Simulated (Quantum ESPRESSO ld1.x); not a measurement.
All-electron atom: Np75+ in [Ar]. Calculated with ld1.x of Quantum ESPRESSO 7.5: Dirac Kohn-Sham, LDA (Slater exchange, Perdew-Zunger correlation), spin-unpolarised, spherical densities, point nucleus.

Radial electron density D(r) = 4 pi r^2 rho(r):

| r (bohr) | D(r) (e/bohr) |
|---|---|
| 0.001421 | 37.97 |
| 0.001576 | 42.96 |
| 0.001763 | 48.89 |
| 0.001956 | 54.93 |
| 0.002188 | 61.99 |
| 0.002428 | 69.05 |
| 0.002694 | 76.53 |
| 0.003014 | 84.98 |
| 0.003344 | 93.08 |
| 0.00374 | 101.9 |
| 0.00415 | 110.0 |
| 0.004642 | 118.4 |
| 0.005151 | 125.6 |
| 0.005715 | 132.0 |
| 0.006393 | 137.7 |
| 0.007093 | 141.5 |
| 0.007934 | 143.9 |
| 0.008804 | 144.4 |
| 0.009847 | 143.1 |
| 0.01093 | 140.4 |
| 0.01212 | 136.7 |
| 0.01356 | 132.2 |
| 0.01505 | 128.4 |
| 0.01683 | 125.7 |
| 0.01867 | 125.2 |
| 0.02089 | 127.6 |
| 0.02318 | 132.7 |
| 0.02572 | 140.1 |
| 0.02876 | 149.6 |
| 0.03192 | 158.0 |
| 0.0357 | 164.2 |
| 0.03961 | 165.1 |
| 0.04431 | 159.1 |
| 0.04916 | 146.9 |
| 0.05455 | 129.4 |
| 0.06102 | 107.7 |
| 0.0677 | 88.60 |
| 0.07573 | 73.24 |
| 0.08403 | 66.06 |
| 0.09399 | 65.81 |
| 0.1043 | 69.92 |
| 0.1157 | 74.20 |
| 0.1294 | 74.63 |
| 0.1436 | 68.91 |
| 0.1606 | 56.57 |
| 0.1782 | 41.98 |
| 0.1994 | 26.61 |
| 0.2212 | 15.22 |
| 0.2455 | 7.561 |
| 0.2746 | 2.998 |
| 0.3046 | 1.067 |
| 0.3408 | 0.2852 |
| 0.3781 | 0.06787 |
| 0.4229 | 0.01126 |
| 0.4693 | 0.001641 |

D(r) has 3 maxima, at r = 0.00859, 0.0384, 0.123 bohr, and minima at 0.0181, 0.0889 bohr, inside which lie 2.10, 10.49 electrons.

Time and hardware: the calculation behind this took 0.78 s of wall time on one thread (processor not recorded).
